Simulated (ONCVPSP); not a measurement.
**Before and after: ONCV potential for einsteinium**

* Element: einsteinium (Es)
* Generator: ONCVPSP 4.0.1
* Type: optimised norm-conserving Vanderbilt (ONCV)
* Functional: PBE
* Relativity: scalar-relativistic
* Frozen core: [Xe] 4f14 5d10
* Valence charge: 21
* Reference configuration: 5f11 6s2 6p6 7s1 7p1
* Partial waves: 6s+7s: rc 2.45 bohr, ncon 3, nbas 8, qcut 4.8 1/bohr, 2 projectors; 6p+7p: rc 2.30 bohr, ncon 4, nbas 8, qcut 4.6 1/bohr, 2 projectors; d scattering state at 0.07 Ha: rc 2.40 bohr, ncon 4, nbas 9, qcut 4.1 1/bohr, 2 projectors, debl 2.2 Ha; 5f: rc 1.60 bohr, ncon 3, nbas 8, qcut 12.8 1/bohr, 2 projectors, debl 3.2 Ha
* Local potential: polynomial inside 1.00 bohr (lpopt 5, dvloc0 3 Ha)
* Core correction: Teter function, fcfact 2.25, rcfact 1.25

In the d channel the program set the typed energies aside and used 0.050, 2.250 Ha.

Change: all radii but the core radius scaled by about 0.80 (s 1.96, p 1.84, d 1.92, f 1.28 bohr); local potential polynomial inside 0.80 bohr (lpopt 5, dvloc0 3 Ha).

Cutoffs: the cutoffs (Ha) at which the residual kinetic energy of the hardest occupied pseudo-wave falls to 1 and 0.1 mHa per electron; they do not see the model core or the augmentation charge, which bear on the density cutoff. Errors are all-electron minus pseudo energies relative to the spin-unpolarised reference configuration.

Predict the effect on cutoff, ghosts and configuration errors.

The potential gets harder (55 Ha and 63 Ha → 64 Ha and 71 Ha); the bound ghosts move from p, s to d, p, s; the errors of the 4 common tests hardly move. A smaller radius makes the pseudo-wave follow the all-electron one further in, where it bends more sharply, so more plane waves are needed.

```tsv
quantity	base	changed
cutoff, loose	55 Ha	64 Ha
cutoff, tight	63 Ha	71 Ha
loose cutoff by channel	s 4.5 Ha, p 6.1 Ha, f 55 Ha	s 9.3 Ha, p 28 Ha, f 64 Ha
bound ghosts	s, p	s, p, d
GHOST(+) flags under 300 eV	d at 90.3 eV	s at 72.5 eV
error for 5f11 6s2 6p6 7s2 7p0, meV [ΔE -3.32 eV]	+2.4	+2.7
error for 5f11 6s2 6p6 7s1 7p0, meV [ΔE 3.34 eV]	-2.3	-2.3
error for 5f11 6s2 6p6 7s0 7p0, meV [ΔE 15.82 eV]	-10	-10
error for 5f11 6s2 6p6 7s1.5 7p0, meV [ΔE -0.67 eV]	+0.5	+0.7
rms error of d²Exc/dni dnj with the model core, mHa	2.13	2.02
```

 A true bound ghost makes a file unfit for plane-wave use even where its test errors are small: the radial tests pick states by their node count and pass the ghost by.

Cost: of two timed runs behind this, the shorter took 8.2 s of wall time and the longer 8.7 s, on one thread (processor not recorded).
